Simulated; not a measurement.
Reactions of `O[SiH2][AlH][F]`.

Gas-phase electronic energies from the program, PBE0-D4/def2-TZVP geometries. CCSD(T)/CBS adds triple-zeta CCSD(T) − MP2 to the extrapolated MP2 energy (def2 sets, frozen cores). This one scheme is used for every species. DFT in def2-TZVPP. For Ge outer-core shells are correlated without core-valence functions, which leaves a few kJ/mol of doubt a bond. Scalar relativity is left out up to krypton. One conformer a species, not always the lowest.

```json
{"reaction": "`O[SiH2][AlH][F]` + CH₃OH → `C[O][AlH][F]` + `O[SiH3]`", "r2SCAN-D4 (kcal/mol)": "-35.7", "CCSD(T)/CBS(def2) (kcal/mol)": "-36.0"}
{"reaction": "`O[SiH2][AlH][F]` + `CO[SiH](O)O` → `CO[SiH](O)O[SiH2]O` + `[F][AlH2]`", "r2SCAN-D4 (kcal/mol)": "-33.3", "CCSD(T)/CBS(def2) (kcal/mol)": "-34.7"}
{"reaction": "`O[SiH2][AlH][F]` + `[CH3][AlH][S][GeH3]` → `O[SiH2][S][GeH3]` + `[CH3][AlH][AlH][F]`", "r2SCAN-D4 (kcal/mol)": "11.9", "CCSD(T)/CBS(def2) (kcal/mol)": "10.9"}
{"reaction": "`O[SiH2][AlH][F]` + `CN[SiH2]F` → `CN([SiH2]O)[SiH2]F` + `[F][AlH2]`", "r2SCAN-D4 (kcal/mol)": "-18.5", "CCSD(T)/CBS(def2) (kcal/mol)": "-20.3"}
{"reaction": "`O[SiH2][AlH][F]` + `BN` → `BN[SiH2]O` + `[F][AlH2]`", "r2SCAN-D4 (kcal/mol)": "-14.7", "CCSD(T)/CBS(def2) (kcal/mol)": "-16.8"}
{"reaction": "`O[SiH2][AlH][F]` + `CNC` → `CN(C)[SiH2]O` + `[F][AlH2]`", "r2SCAN-D4 (kcal/mol)": "-17.4", "CCSD(T)/CBS(def2) (kcal/mol)": "-18.9"}
{"reaction": "`O[SiH2][AlH][F]` + `C=C[SiH2]N` → `C=C[SiH2]N[SiH2]O` + `[F][AlH2]`", "r2SCAN-D4 (kcal/mol)": "-19.6", "CCSD(T)/CBS(def2) (kcal/mol)": "-21.2"}
{"reaction": "`O[SiH2][AlH][F]` + `O[Si](O)(O)O` → `O[SiH2]O[Si](O)(O)O` + `[F][AlH2]`", "r2SCAN-D4 (kcal/mol)": "-33.4", "CCSD(T)/CBS(def2) (kcal/mol)": "-34.7"}
{"reaction": "`O[SiH2][AlH][F]` + `CN[SiH3]` → `C[N]([SiH3])[AlH][F]` + `O[SiH3]`", "r2SCAN-D4 (kcal/mol)": "-26.0", "CCSD(T)/CBS(def2) (kcal/mol)": "-26.9"}
{"reaction": "`O[SiH2][AlH][F]` + CH₃SH → `C[S][AlH][F]` + `O[SiH3]`", "r2SCAN-D4 (kcal/mol)": "-28.6", "CCSD(T)/CBS(def2) (kcal/mol)": "-28.8"}
```

Largest T1 diagnostic: 0.013, for `O[SiH2][AlH][F]`.

Wall times of runs on species here (4 to 15 atoms): PBE0-D4/def2-TZVPP single point (24 runs), 0.3 to 6.5 s each on 2 to 4 threads, plus one NVIDIA H100 GPU for 4 of the runs; PBE0-D4/def2-TZVP vibrational analysis (19 runs), 3 s to 5.3 min each on 2 to 4 threads, plus one NVIDIA H100 GPU for one of the runs. They ran on various AMD EPYC, Arm Neoverse and Intel Xeon processors (where recorded). Some hosts and some GPUs were shared, and the program was a development build.
